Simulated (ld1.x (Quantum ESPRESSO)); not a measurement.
# Transferability test, PAW potential for carbon (C)

C (Z = 6), PAW, made with ld1.x (Quantum ESPRESSO) 7.5 (LDA (PZ), scalar-relativistic). Core [He], reference 2s2 2p2. Waves: 2s (bound): rcut 0.60, rcutus 0.85 bohr; 2s channel at 1.45 Ry: rcut 0.60, rcutus 0.85 bohr; 2p (bound): rcut 1.85, rcutus 2.55 bohr; 2p channel at 0.4 Ry: rcut 1.85, rcutus 2.55 bohr; 3d channel at 0.3 Ry: rcut 2.40, rcutus 2.55 bohr; 3d channel at 1.55 Ry: rcut 2.40, rcutus 2.55 bohr. Local part: all-electron potential smoothed inside 2.45 bohr (lloc = -2). Core correction: a·sin(br)/r model core, default radius (ld1.x builds one for every PAW set, though the input has nlcc=.false.). Augmentation charge: GAUSS, radius 0.65 bohr.

Energies are relative to the spin-unpolarised reference configuration 2s2 2p2; without spin polarisation the order of configurations can differ from experiment. Spin-polarised rows fill each open shell by Hund’s rule, majority spin first. Not all tests gave a result: 3 of 9 tests not solved or not reliable. Left out of the table: 2s1 2p3 (solver errors, printed error -5.7 eV); 2s2 2p2.3 (solver errors, printed error -130 eV); 2s2 2p2 (spin-polarised) (solver errors, printed error -108 eV).

```csv
valence configuration,charge,ΔE all-electron (eV),error AE − PS (meV)
2s2 2p1,+1,10.988,+336
2s2 2p0,+2,35.247,+1079
2s1 2p0,+3,83.217,+562
2s2 2p1.5,+0.5,4.029,+75
2s0 2p4,0,16.517,+7.0
2s2 2p1 (spin-polarised),+1,10.591,+319
```

Timing: the run behind this needed 1.9 s on one thread (processor not recorded).
